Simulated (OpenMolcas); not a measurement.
**Ag2+: moving the ligands**

Ag2+ with 6 ligands (cyanide (C-bound)) in octahedral coordination (Oh) at 2.32 Å. A charge of +0.667 e stands 2.4 Å behind each ligand. Ligand basis ANO-RCC-VDZP.
```
Ag    0.0000    0.0000    0.0000
C     2.3200    0.0000    0.0000
N     3.4800    0.0000    0.0000
C     0.0000    2.3200    0.0000
N     0.0000    3.4800    0.0000
C    -2.3200    0.0000    0.0000
N    -3.4800    0.0000    0.0000
C     0.0000   -2.3200    0.0000
N     0.0000   -3.4800    0.0000
C     0.0000    0.0000    2.3200
N     0.0000    0.0000    3.4800
C     0.0000    0.0000   -2.3200
N     0.0000    0.0000   -3.4800
```

| Quantity | Value |
| --- | --- |
| Program | OpenMolcas |
| Method | SS-CASPT2, IPEA 0.25 Eh, imaginary shift 0.1 Eh (closed shells correlated: 4s 4p and the ligand valence shells) |
| Basis | ANO-RCC-VTZP [7s6p4d2f1g] |
| Scalar Hamiltonian | DKH2, point nucleus |
| Active space | 9 electrons in 5 orbitals (4d) |
| State averaging | 2S+1 = 2 even, 5 roots |
| Spin-orbit coupling | RASSI with atomic mean-field integrals over the reference wave functions |

Runs around this geometry, states (labels of O, the rotations of Oh). Energies in cm-1 above the lowest state or level, χT in cm3 K/mol; 10Dq is the gap between the two states.

| R (Å) | Ground state | First state of that spin | 10Dq | First gap with spin-orbit (degeneracies) | χT at 300 K |
| --- | --- | --- | --- | --- | --- |
| 2.16 | 2E | 2T2 33690 | 33687 | 32160 (4, 2) | 0.431 |
| 2.32 | 2E | 2T2 23040 | 23037 | 21520 (4, 2) | 0.470 |
| 2.38 | 2E | 2T2 20050 | 20048 | 18550 (4, 2) | 0.488 |

Taking |10Dq| as R^-n, n = -ln(20048 / 33687) / ln(2.38 / 2.16) = 5.4 between the shortest and longest distance. The point-charge formula for a cubic d site gives n = 5.

Roots that are degenerate in the reference are averaged as groups; the widest CASPT2 spread within a group is 140 cm-1 (the 3-fold group of multiplicity 2 near 33700 cm-1 above the lowest state of its run, R = 2.16). Shifts and gaps below about the spread of the groups concerned are not significant. Over all roots computed the reference weight is 0.56 in R = 2.16, 0.56 in R = 2.32, 0.56 in R = 2.38; a low but even weight reflects the number of correlated electrons. An orbital doublet at a regular site is open to a Jahn-Teller distortion, which this geometry leaves out. Ligand-to-metal charge-transfer states are missing. With one d shell and no ligand orbital active, 10Dq can be off by a tenth or more. No π* orbital is active, which lowers the field, and the bond length is a model value, so 10Dq can be off either way by tens of per cent, and charge-transfer states below the high d-d states are missing. The least metal-like active orbital is 78 % on the metal (Löwdin) and no ligand orbital is active, so the numbers are rough (holds for R = 2.16). The least metal-like active orbital is 82 % on the metal (Löwdin) and no ligand orbital is active, so the numbers are rough (holds for R = 2.32). The least metal-like active orbital is 84 % on the metal (Löwdin) and no ligand orbital is active, so the numbers are rough (holds for R = 2.38). No measured value stands beside these numbers; the geometry is a model, was not optimised and need not be the one that this ion takes.

Run times: 3 timed runs behind this (inputs of 13 atoms) took 66 s to 1.9 min of wall time each, on one thread of Arm Neoverse V2 or Intel Xeon Platinum 8259CL (Skylake/Cascade Lake). Launch command: `OMP_NUM_THREADS=1 MOLCAS_MEM=2457 MOLCAS_PROJECT=a pymolcas a.inp > a.log`. The hosts were shared with other jobs, which can slow a run.
